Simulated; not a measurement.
Results of a calculation; reference values are marked as such.
Q: Coherent X-ray form factor from a spherical all-electron density. Level of theory: non-relativistic Kohn-Sham, LDA (Slater exchange, Perdew-Wang correlation), spin-unpolarised, spherical densities, point nucleus (a radial shooting solver on a logarithmic mesh with Libxc functionals).

| sin(theta)/lambda (1/angstrom) | f0 (electrons) |
|---|---|
| 0.05 | 71.706 |
| 0.1 | 70.839 |
| 0.15 | 69.445 |
| 0.2 | 67.593 |
| 0.25 | 65.371 |
| 0.3 | 62.877 |
| 0.4 | 57.454 |
| 0.5 | 51.998 |
| 0.6 | 46.949 |
| 0.8 | 38.623 |
| 1 | 32.256 |
| 1.25 | 25.991 |
| 1.5 | 21.193 |
| 2 | 15.506 |

The species is in the configuration that NIST lists as its ground one. Which atom or ion scatters so?

A: The francium ion Fr15+, [Xe] 4f14 5d4. Extrapolating in s^2 from the first two rows gives f0(0) = 72.0, near the electron count 72; among species with that count, the fall with angle is slower the higher Z, and the table is that of Z = 87; from so few rows the species is fixed only to a neighbour or two.

Run time: the run behind this needed 0.19 s (wall time) on one thread (processor not recorded).
